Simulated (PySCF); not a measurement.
Static response to an electric field

Compound: ZrMe4, C₄H₁₂Zr (singlet state).
Cartesian coordinates in Å at the PBE0-D3(BJ)/def2-SVP level; atoms count from 1:
```
atom  x, y, z in Å
Zr1   -0.0048    0.0000   -0.0003
C2     0.1206   -0.0772    2.2099
H3    -0.4722    0.7306    2.6774
H4     1.1658    0.0339    2.5534
H5    -0.2586   -1.0393    2.6012
C6     2.0417    0.0088   -0.8458
H7     2.2022   -0.8562   -1.5160
H8     2.8074   -0.0414   -0.0495
H9     2.2341    0.9250   -1.4344
C10   -1.0689    1.8441   -0.6145
H11   -0.4068    2.5212   -1.1859
H12   -1.4357    2.4055    0.2652
H13   -1.9442    1.6215   -1.2526
C14   -1.1017   -1.7781   -0.7369
H15   -1.4301   -2.4220    0.1000
H16   -0.4738   -2.3946   -1.4065
H17   -2.0037   -1.4824   -1.3043
```

Level: B3LYP/def2-SVPD (PySCF), static field, nuclei fixed, core orbitals frozen in the response. The polarisability tensor in these axes (au):

```
x   102.52   0.00   0.03
y     0.00 102.62   0.01
z     0.03   0.01 102.46
```

Question: What are the eigenvalues, a third of the trace, and Δα (Δα² = ½Σ(αi − αj)² over the three pairs)?

Answer: Principal values 102.45, 102.53 and 102.62 au; mean 102.53 au = 15.19 Å³ = 16.91 × 10⁻⁴⁰ C²·m²/J; Δα = 0.14 au (0 % of the mean).

Question: What is the dipole moment?

Answer: 0.01 D at this geometry.

Question: Find the Langevin capture rate constant for O2+ (31.990 u) meeting this molecule (149.999 u), k = 2.342 × 10⁻⁹ cm³/s × √(α in Å³ / reduced mass in u).

Answer: The reduced mass is 26.37 u, so k = 1.78 × 10⁻⁹ cm³/s.

Question: Molar refractivity from α?

Answer: Lorentz–Lorenz: R = (4π/3)N_A α = 2.5225 cm³/(mol·Å³) × 15.19 Å³ = 38.3 cm³/mol, in the limit of long wavelengths.

Question: What would n − 1 = 2πNα be for an ideal gas of these molecules at 298.15 K and 1 atm, electronic part alone?

Answer: N = p/kT = 2.4615 × 10¹⁹ cm⁻³, so n − 1 = 2π × N × 15.19 × 10⁻²⁴ cm³ = 2350 × 10⁻⁶ at long wavelengths, for an ideal gas.

Question: Form Σ f/ω² (atomic units) for the 10 lowest TDDFT singlets, given as eV and f, and set it beside the mean polarisability, which is this sum over all singlets: 4.65, 0.0000; 4.65, 0.0000; 4.65, 0.0000; 4.86, 0.0001; 4.86, 0.0000; 4.86, 0.0001; 5.41, 0.0000; 5.41, 0.0000; 5.62, 0.0000; 5.63, 0.0000.

Answer: They add up to 0.01 au, 0.0 % of the 102.53 au. Terms in order: 0.00, 0.00, 0.00, 0.00, 0.00, 0.00, 0.00, 0.00, 0.00, 0.00 au. Higher excitations give the rest. The strengths listed sum to 0.000.

Geometry: PBE0-D3(BJ)/def2-SVP; no solvent, vibrations or thermal averaging. Atoms past krypton carry effective core potentials; spin–orbit coupling is left out.

The run behind these numbers computed excited states as well. On one thread of an Intel Xeon at 2.50 GHz, on a shared host, this took 97 s (with the writing of density and orbital grids) and 0.93 GiB of memory at its peak.
